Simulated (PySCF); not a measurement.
CdCl2 (SMILES [Cl][Cd][Cl]), singlet, geometry from GFN2-xTB (strongly bent here, whereas the true gas-phase molecule is linear and has no dipole moment) (core potentials on Cd).

PySCF was given this input:
```python
from pyscf import gto, scf, dft

mol = gto.Mole()
mol.atom = '''
    Cd   -0.39671305    0.18389913   -0.31449633
    Cl    1.79622522    0.09929264   -0.90545355
    Cl   -0.67609427   -0.61853724    1.79344318
'''
mol.basis = 'def2-svp'
mol.ecp = {'Cd': 'def2-svp'}
mol.verbose = 4
mol.build()

mf = dft.RKS(mol)
mf.xc = 'b3lyp'
mf = mf.density_fit(auxbasis='def2-universal-jkfit')
mf.kernel()
```

What does this run give for the number of basis functions, HOMO energy, dipole moment, nuclear repulsion energy, Mulliken (on the basis functions themselves) charges in atom order?


The number of basis functions is 67, the HOMO energy is -7.83 eV and the dipole moment is 4.32 D. The nuclear repulsion energy comes out as 199.3310 Eh and the Mulliken (on the basis functions themselves) charges in atom order is Cd1 0.60, Cl2 -0.30, Cl3 -0.30.
